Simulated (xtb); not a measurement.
Relaxation of BH5 (start shape: pentagonal planar). Method: GFN2-xTB in xtb.

```bash
xtb start.xyz --gfn 2 --chrg 0 --uhf 0 --ohess vtight --cycles 600 --iterations 500
```

```xyz
6

B      0.000000     0.000000     0.000000
H     -0.060445     0.842571    -0.773390
H     -1.053064     0.448028     0.046323
H     -0.590361    -0.565695     0.802028
H      0.688166    -0.797662     0.449388
H      1.015709     0.072685    -0.524281
```

Output:

```
   -------------------------------------------------
          |                Calculation Setup                |
           -------------------------------------------------

          program call               : xtb start.xyz --gfn 2 --chrg 0 --uhf 0 --ohess vtight --cycles 600 --iterations 500
          coordinate file            : start.xyz


           -------------------------------------------------
          |                 G F N 2 - x T B                 |
           -------------------------------------------------

        Reference                      10.1021/acs.jctc.8b01176
      * Hamiltonian:
        H0-scaling (s, p, d)           1.850000    2.230000    2.230000
        zeta-weighting                 0.500000
      * Dispersion:
        s8                             2.700000
        a1                             0.520000
        a2                             5.000000
        s9                             5.000000
      * Repulsion:
        kExp                           1.500000    1.000000
        rExp                           1.000000
      * Coulomb:
        alpha                          2.000000
        third order                    shell-resolved
        anisotropic                    true
        a3                             3.000000
        a5                             4.000000
        cn-shift                       1.200000
        cn-exp                         4.000000
        max-rad                        5.000000


          ...................................................
          :                      SETUP                      :
          :.................................................:
          :  # basis functions                   9          :
          :  # atomic orbitals                   9          :
          :  # shells                            7          :
          :  # electrons                         8          :
          :  max. iterations                   500          :
          :  Hamiltonian                  GFN2-xTB          :
          :  restarted?                      false          :
          :  GBSA solvation                  false          :
          :  PC potential                    false          :
          :  electronic temp.          300.0000000     K    :
          :  accuracy                    1.0000000          :
          :  -> integral cutoff          0.2500000E+02      :
          :  -> integral neglect         0.1000000E-07      :
          :  -> SCF convergence          0.1000000E-05 Eh   :
          :  -> wf. convergence          0.1000000E-03 e    :
          :  Broyden damping             0.4000000          :
          :  net charge                          0          :
          :  unpaired electrons                  0          :
          ...................................................

 iter      E             dE          RMSdq      gap      omega  full diag
   1     -3.4910417 -0.349104E+01  0.125E+01    1.96       0.0  T
   2     -3.4742279  0.168138E-01  0.765E+00    1.46       1.0  T
   3     -3.4038054  0.704225E-01  0.442E+00    4.30       1.0  T
   4     -3.4621918 -0.583864E-01  0.304E+00    3.79       1.0  T
   5     -3.4798602 -0.176684E-01  0.237E+00    3.57       1.0  T
   6     -3.5048621 -0.250019E-01  0.461E-01    2.95       1.0  T
   7     -3.5058418 -0.979658E-03  0.127E-01    2.84       1.0  T
   8     -3.5059322 -0.903909E-04  0.406E-02    2.81       1.0  T
   9     -3.5059416 -0.946874E-05  0.831E-03    2.79       4.9  T
  10     -3.5059420 -0.397215E-06  0.355E-03    2.80      11.5  T
  11     -3.5059421 -0.873272E-07  0.872E-05    2.80     468.2  T
  12     -3.5059421 -0.552989E-10  0.139E-06    2.80   29474.1  T

   *** convergence criteria satisfied after 12 iterations ***

         #    Occupation            Energy/Eh            Energy/eV
      -------------------------------------------------------------
         1        2.0000           -0.4152910             -11.3006
         2        2.0000           -0.3405385              -9.2665
         3        2.0000           -0.3405360              -9.2665
         4        2.0000           -0.0958881              -2.6092 (HOMO)
         5                          0.0069157               0.1882 (LUMO)
         6                          0.0069287               0.1885
         7                          0.7085103              19.2795
         8                          0.9363271              25.4788
         9                          0.9364074              25.4809
      -------------------------------------------------------------
                  HL-Gap            0.1028038 Eh            2.7974 eV
             Fermi-level           -0.0444862 Eh           -1.2105 eV


         :::::::::::::::::::::::::::::::::::::::::::::::::::::
         ::                     SUMMARY                     ::
         :::::::::::::::::::::::::::::::::::::::::::::::::::::
         :: total energy              -3.425996782048 Eh    ::
[...]
         6                          0.1829668               4.9788
         7                          0.3360653               9.1448
         8                          0.3362227               9.1491
         9                          0.4311089              11.7311
      -------------------------------------------------------------
                  HL-Gap            0.1673300 Eh            4.5533 eV
             Fermi-level           -0.3443167 Eh           -9.3693 eV

     #   Z          covCN         q      C6AA      α(0)
     1   5 B        2.821     0.226    17.892     7.066
     2   1 H        0.939    -0.097     5.436     3.645
     3   1 H        0.939    -0.096     5.432     3.644
     4   1 H        0.709     0.021     2.890     2.698
     5   1 H        0.712     0.043     2.548     2.532
     6   1 H        0.939    -0.097     5.460     3.653

 Mol. C6AA /au·bohr⁶  :        210.848830
 Mol. C8AA /au·bohr⁸  :       3902.912908
 Mol. α(0) /au        :         23.238218


Wiberg/Mayer (AO) data.
largest (>0.10) Wiberg bond orders for each atom

 ---------------------------------------------------------------------------
     #   Z sym  total        # sym  WBO       # sym  WBO       # sym  WBO
 ---------------------------------------------------------------------------
     1   5 B    3.124 --     6 H    0.981     2 H    0.981     3 H    0.981
     2   1 H    0.991 --     1 B    0.981
     3   1 H    0.991 --     1 B    0.981
     4   1 H    1.000 --     5 H    0.897
     5   1 H    0.998 --     4 H    0.897
     6   1 H    0.991 --     1 B    0.981
 ---------------------------------------------------------------------------

Topologies differ in total number of bonds
Writing topology from bond orders to xtbtopo.mol

molecular dipole:
                 x           y           z       tot (Debye)
Molecule has the following symmetry elements: 2*(sigma)
WARNING: These symmetry elements match no point group I know of. Sorry.
Trying fallback mode to highest recognized Axis...
 q only:       -0.010      -0.257       0.147
   full:       -0.013      -0.334       0.191       0.978
molecular quadrupole (traceless):
                xx          xy          yy          xz          yz          zz
 q only:       -0.469       0.044       0.592      -0.027      -0.605      -0.123
  q+dip:       -0.396      -0.085       0.465       0.047      -0.528      -0.069
   full:       -1.016       0.062       1.275      -0.037      -1.320      -0.259

           -------------------------------------------------
          |                Geometry Summary                 |
           -------------------------------------------------

      molecular mass/u    :       15.8507318
   center of mass at/Å    :        0.0076887       0.3756851      -0.2171366
  moments of inertia/u·Å² :        0.4111512E+01   0.1123798E+02   0.1123971E+02
rotational constants/cm⁻¹ :        0.4100106E+01   0.1500059E+01   0.1499828E+01

 * 3 selected distances

     #   Z          #   Z                                           value/Å
     1   5 B        2   1 H                                       1.1688992
     1   5 B        3   1 H                                       1.1689476 (max)
     1   5 B        6   1 H                                       1.1686858 (min)

 * 1 distinct bonds (by element types)

   Z      Z             #   av. dist./Å        max./Å        min./Å
   1 H    5 B           3     1.1688442     1.1689476     1.1686858

           -------------------------------------------------
          |               Frequency Printout                |
           -------------------------------------------------
 projected vibrational frequencies (cm⁻¹)
eigval :       -0.00    -0.00    -0.00    -0.00     0.00     0.00
eigval :      280.07   415.93   423.88   526.81   534.41   931.63
eigval :     1170.13  1170.90  2624.52  2686.78  2688.77  3296.62
 reduced masses (amu)
   1:  2.42   2:  1.81   3:  5.69   4:  7.52   5:  5.96   6:  4.05   7:  2.68   8:  1.11
   9:  1.09  10:  1.21  11:  1.24  12:  2.43  13:  2.06  14:  2.05  15:  1.02  16:  2.10
  17:  2.10  18:  1.01
 IR intensities (km·mol⁻¹)
   1:  0.80   2:  2.55   3:  1.11   4:  0.02   5:  0.70   6:  2.02   7: 85.59   8:  1.54
   9:  2.47  10:  1.91  11:  2.08  12:334.63  13: 30.10  14: 30.40  15: 11.27  16:152.51
  17:152.98  18: 82.58
 Raman intensities (Ä⁴*amu⁻¹)
   1:  0.00   2:  0.00   3:  0.00   4:  0.00   5:  0.00   6:  0.00   7:  0.00   8:  0.00
   9:  0.00  10:  0.00  11:  0.00  12:  0.00  13:  0.00  14:  0.00  15:  0.00  16:  0.00
  17:  0.00  18:  0.00
 output can be read by thermo (or use thermo option).
 writing <g98.out> molden fake output.
 recommended (thermochemical) frequency scaling factor: 1.0
           -------------------------------------------------
          |             Thermodynamic Functions             |
           -------------------------------------------------

c1  symmetry found (for desy threshold:  0.10E+00) used in thermo

          ...................................................
          :                      SETUP                      :
          :.................................................:
          :  # frequencies                          12      :
          :  # imaginary freq.                       0      :
          :  linear?                             false      :
          :  only rotor calc.                    false      :
          :  symmetry                               c1      :
          :  rotational number                       1      :
          :  scaling factor                  1.0000000      :
          :  rotor cutoff                   50.0000000 cm⁻¹ :
          :  imag. cutoff                  -20.0000000 cm⁻¹ :
          :.................................................:

    mode    ω/cm⁻¹     T·S(HO)/kcal·mol⁻¹    T·S(FR)/kcal·mol⁻¹   T·S(vib)
   ------------------------------------------------------------------------
       1    280.07    -0.45714 ( 99.90%)    -0.54412 (  0.10%)    -0.45722
   ------------------------------------------------------------------------

   temp. (K)  partition function   enthalpy   heat capacity  entropy
                                   cal/mol     cal/K/mol   cal/K/mol   J/K/mol
 298.15  VIB   2.14                  952.132      7.839      4.707
         ROT  0.174E+04              888.752      2.981     17.810
         INT  0.373E+04             1840.884     10.820     22.517
         TR   0.611E+26             1481.254      4.968     34.212
         TOT                        3322.1382    15.7881    56.7294   237.3557

       T/K    H(0)-H(T)+PV         H(T)/Eh          T*S/Eh         G(T)/Eh
   ------------------------------------------------------------------------
    298.15    0.529416E-02    0.434545E-01    0.269540E-01    0.165005E-01
   ------------------------------------------------------------------------

         :::::::::::::::::::::::::::::::::::::::::::::::::::::
         ::                  THERMODYNAMIC                  ::
         :::::::::::::::::::::::::::::::::::::::::::::::::::::
         :: total free energy          -3.710061727970 Eh   ::
         ::.................................................::
         :: total energy               -3.726562253245 Eh   ::
         :: zero point energy           0.038160319235 Eh   ::
         :: G(RRHO) w/o ZPVE           -0.021659793960 Eh   ::
         :: G(RRHO) contrib.            0.016500525275 Eh   ::
         :::::::::::::::::::::::::::::::::::::::::::::::::::::

optimized geometry written to: xtbopt.xyz


           -------------------------------------------------
          | TOTAL ENERGY               -3.726562253245 Eh   |
          | TOTAL ENTHALPY             -3.683107769770 Eh   |
          | TOTAL FREE ENERGY          -3.710061727970 Eh   |
          | GRADIENT NORM               0.000770048793 Eh/α |
          | HOMO-LUMO GAP               4.553280942243 eV   |
           -------------------------------------------------
```

Two B–H bonds break, and the run ends as a complex of BH3 and H2 with no imaginary frequency. xtb reports convergence; the final gradient norm of 0.00077 Eh/bohr is small, though above the vtight target.
